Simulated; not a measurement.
Correlation energies from several functionals, in hartree. Species: Li [He] 2s1; Ba23+ [Ar] 3d10 4s2 4p3; Ra+ [Rn] 7s1. Method: non-relativistic Kohn-Sham, exchange-only B88, spin-polarised, spherical densities, point nucleus; computed with a radial shooting solver on a logarithmic mesh with Libxc functionals. Every spin shell is full or empty, so the densities are truly spherical. Functionals are evaluated on that one density, not self-consistently.

[
 {"functional": "PW92", "Li": "-0.15059", "Ba23+": "-3.7054", "Ra+": "-9.1459"},
 {"functional": "VWN5", "Li": "-0.15126", "Ba23+": "-3.7204", "Ra+": "-9.1820"},
 {"functional": "Chachiyo", "Li": "-0.14743", "Ba23+": "-3.6656", "Ra+": "-9.0494"},
 {"functional": "PBE", "Li": "-0.050770", "Ba23+": "-1.8116", "Ra+": "-5.4031"},
 {"functional": "LYP", "Li": "-0.053684", "Ba23+": "-1.7901", "Ra+": "-4.7312"},
 {"functional": "P86", "Li": "-0.052066", "Ba23+": "-2.1642", "Ra+": "-6.0764"},
 {"functional": "revTPSS", "Li": "-0.052029", "Ba23+": "-1.8313", "Ra+": "-5.4437"},
 {"functional": "Tao-Mo", "Li": "-0.034404", "Ba23+": "-1.7460", "Ra+": "-5.2850"}
]

Timing: 3 timed runs behind this took 0.09 to 0.35 s of wall time each, on one thread (processor not recorded).
